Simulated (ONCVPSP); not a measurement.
## How hard is this iron (Fe) ONCV potential?

Fe, optimised norm-conserving Vanderbilt (ONCV), made with ONCVPSP 4.0.1 (PBE, scalar-relativistic). Core [Ne] 3s2, reference 3p6 3d6 4s1 4p1. Waves: 4s: rc 2.35 bohr, ncon 4, nbas 7, qcut 2.9 1/bohr, 2 projectors, debl 2.1 Ha; 3p+4p: rc 1.15 bohr, ncon 3, nbas 6, qcut 9.9 1/bohr, 3 projectors, debl 2.2 Ha; 3d: rc 1.05 bohr, ncon 5, nbas 10, qcut 14.3 1/bohr, 1 projector. Local part: polynomial inside 1.00 bohr (lpopt 5, dvloc0 0 Ha). Core correction: none.

Problem. For each optimised wave give the share of its norm inside rc, the residual kinetic energy above qcut (Ha) and the cutoffs (Ha) for errors of 10, 1, 0.1 and 0.01 mHa per electron.

Solution.

| wave | norm inside rc | residual KE | 10 mHa | 1 mHa | 0.1 mHa | 0.01 mHa |
| --- | --- | --- | --- | --- | --- | --- |
| 4s | 0.351 | 1.0e-03 | 2.5 | 4.3 | 16.5 | 21.5 |
| s projector 2 | 0.142 | 4.0e-02 | 5.3 | 11.9 | 23.9 | 28.1 |
| 3p | 0.820 | 1.0e-06 | 25.9 | 33.3 | 39.3 | 44.1 |
| 4p | 0.016 | 9.4e-08 | 15.3 | 23.9 | 31.4 | 37.7 |
| p projector 3 | 0.050 | 1.0e-06 | 22.2 | 29.9 | 36.5 | 41.4 |
| 3d | 0.559 | 2.3e-05 | 69.8 | 84.1 | 94.8 | 160.7 |

The occupied waves need 84 Ha and 95 Ha for 1 and 0.1 mHa. Note: ghosts flagged at negative energy: s at -63.3 eV; no localised positive-energy state flagged. A true bound ghost makes a file unfit for plane-wave use. 1 of 4 tests not solved or not reliable.

Cost: the ONCVPSP run behind this took 2.8 s of wall time on one thread (processor not recorded).
